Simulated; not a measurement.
Results of a calculation; reference values are marked as such.
Correlation energies from several functionals, in hartree. Species: Am [Rn] 5f7 7s2; Cs [Xe] 6s1. Code: a radial shooting solver on a logarithmic mesh with Libxc functionals. Model: non-relativistic Kohn-Sham, PBE, spin-polarised, spherical densities, point nucleus. Every spin shell is full or empty, so the densities are truly spherical. Functionals are evaluated on that one density, not self-consistently.

| functional | Am | Cs |
|---|---|---|
| PW92 | -10.017 | -5.2580 |
| PZ | -10.021 | -5.2586 |
| Wigner | -5.0428 | -2.9019 |
| Chachiyo | -9.9052 | -5.1906 |
| PBE | -5.9723 | -2.9559 |
| PBEsol | -6.6658 | -3.3409 |
| PW91 | -6.3962 | -3.1912 |
| OP (B88) | -5.0639 | -2.6994 |
| TPSS | -5.9702 | -2.9562 |
| revTPSS | -6.0185 | -2.9918 |
| B95 | -7.4560 | -3.6134 |
| Tao-Mo | -5.8558 | -2.8573 |

Of two timed runs behind this, the shorter took 0.36 s of wall time and the longer 0.51 s, on one thread (processor not recorded).
